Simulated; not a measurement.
Program: an electronic-structure code. Geometries: PBE0-D4/def2-TZVP. ΔE: electronic, gas phase. CCSD(T)/CBS is the MP2 limit (def2-TZVPP, def2-QZVPP) plus CCSD(T) − MP2 in def2-TZVPP, frozen cores. This one scheme is used for every species. Functionals use def2-TZVPP. One conformer a species, not always the lowest.

Consider the ligand exchange at the Al–S bond: `[SH][Al]([Cl])[Cl]` + `N=C=O` → `O=C=[N][Al]([Cl])[Cl]` + H₂S.

```csv
level,ΔE (kcal/mol)
BHLYP,-8.5
CAM-B3LYP,-7.8
CCSD(T)/def2-SVP,-9.1
SCS-MP2/def2-TZVPP,-7.6
```

**Question.** What does CCSD(T)/CBS give? (Best estimate.)

**Answer.** The calculation gave: -6.0 kcal/mol. The listed levels differ from it by -2.5, -1.8, -3.1, -1.6 kcal/mol.

Largest T1 diagnostic among the species: 0.018.

At CCSD(T), def2-SVP lies −3.0 kcal/mol from the extrapolated value and def2-TZVPP −0.9 kcal/mol. From r2SCAN to r2SCAN0 (25 % exact exchange), in def2-TZVPP and without D4, ΔE moves by −0.8 kcal/mol. Leaving LDA and LC-ωPBE aside and taking each functional with its dispersion term where it has one, the values, not all of them listed here, spread over 5.0 kcal/mol, from BHLYP-D4 to PBE-D4.

CCSD(T)/CBS has its own doubt, a few kJ/mol and more with outer-core shells, so smaller differences from it don't rank the levels.

Wall-clock times of runs on species here (3 to 6 atoms): CCSD(T)/def2-SVP single point (4 runs), 0.15 to 2 s each; PBE0-D4/def2-TZVP vibrational analysis (4 runs), 2.9 to 69 s each. They ran on 2 to 4 threads of Arm Neoverse V2 (where recorded). Some hosts were shared with other jobs. The program was a development build.
